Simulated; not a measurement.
Someone proposes this structure and relaxes it. C3H6Ge (intended: SMILES C#C[CH2][GeH3]), every atom displaced at random, sigma 0.45 A.

```xyz
10

C      1.9901     0.4653     0.3888
C      1.1760    -0.5545    -0.4890
C      0.1956     0.0608     0.9364
Ge    -1.5257     0.8954    -0.3197
H      3.1084     1.2122    -0.4079
H      0.5571    -1.4826     1.1634
H     -0.3873    -2.2454    -0.5064
H     -2.4084    -0.7519    -0.0195
H     -1.0583     0.9142    -1.5989
H     -1.6475     1.4866     0.8528
```
Charge 0, spin multiplicity 1.

The numbers are results of PBE0/def2-TZVP, restricted as run, not measurements.

After 25 energy evaluations the energy has fallen by 1661.4 kJ/mol and it rearranges, SMILES [GeH3][CH]1C=C1. Against the start: Newly counted as bonds: C1–C3 (1.92 → 1.51 Å), C1–H5 (1.56 → 1.08 Å), C2–C3 (1.84 → 1.51 Å), C2–H7 (2.30 → 1.08 Å), C3–H6 (1.60 → 1.09 Å), Ge4–H8 (1.89 → 1.54 Å). The end point (Cs): minimum.

Final geometry:
```xyz
10

C      1.6117     0.0633    -0.0655
C      1.1277    -1.0607    -0.4574
C      0.2784    -0.3055     0.5322
Ge    -1.3792     0.5914     0.0075
H      2.3880     0.8083    -0.0966
H      0.2739    -0.6638     1.5654
H      1.1995    -1.9508    -1.0583
H     -2.5901    -0.3552     0.1362
H     -1.2582     1.0500    -1.4584
H     -1.6516     1.8231     0.8949
```

Another start of this set ends 85.8 kJ/mol lower at this level (the intended structure, SMILES C#C[CH2][GeH3]; Cs). The multiplicity was held at 1; other spin states were not compared, and one may lie lower. Bonds are judged by distance (1.2 times the sum of covalent radii, 1.32 for bridging hydrogen, 1.5 where pieces are held stiffly; atoms across a flat four-ring of two O, N, S or halogen bridges, and doubly bridged s-block atoms, are not joined).
